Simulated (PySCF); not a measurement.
The PySCF input:
```python
from pyscf import gto, scf, cc

mol = gto.M(
    atom='''
C     0.600984    1.729885    0.006604
C     0.601825    0.401396    0.004979
C    -0.601825   -0.401396   -0.004979
C    -0.600984   -1.729885   -0.006604
H     1.512320    2.302754    0.014100
H    -0.318292    2.292931    0.000444
H     1.537142   -0.143656    0.011281
H    -1.537142    0.143656   -0.011281
H     0.318292   -2.292931   -0.000444
H    -1.512320   -2.302754   -0.014100
''',
    basis='def2-svp',
    charge=0,
    spin=0,
    verbose=4,
)

mf = scf.RHF(mol)
mf.kernel()

mycc = cc.CCSD(mf)
mycc.kernel()
et = mycc.ccsd_t()
print('E(CCSD(T)) = %.10f' % (mycc.e_tot + et))
mf.analyze()
```

Task: Estimate the number of basis functions that CCSD(T)/def2-SVP run with PySCF returns for this input.

Result: 86

Task: Predict the SCF-reference HOMO energy from CCSD(T)/def2-SVP.

Result: -8.84 eV

Task: Estimate the SCF-reference dipole moment that CCSD(T)/def2-SVP returns for this input.

Result: 0.00 D
